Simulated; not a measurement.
Neutral meitnerium: order these configurations by energy. Calculated with a radial shooting solver on a logarithmic mesh with Libxc functionals: scalar-relativistic Kohn-Sham, PBE, spin-polarised, spherical densities, finite nucleus; Fermi nuclear charge, rms radius of each element as measured or else 0.836 A^(1/3) + 0.57 fm. Open shells are filled with parallel spins first. [Rn] 5f14 6d6 7s2 7p1; [Rn] 5f14 6d7 7s1 7p1; [Rn] 5f14 6d7 7s2; [Rn] 5f14 6d8 7s1.

Answer. From the lowest, in eV above it: [Rn] 5f14 6d7 7s2 0.000; [Rn] 5f14 6d8 7s1 2.479; [Rn] 5f14 6d6 7s2 7p1 4.277; [Rn] 5f14 6d7 7s1 7p1 5.961.

Run times: 4 timed runs behind this needed 0.33 to 5 s of wall time each, on one thread (processor not recorded).
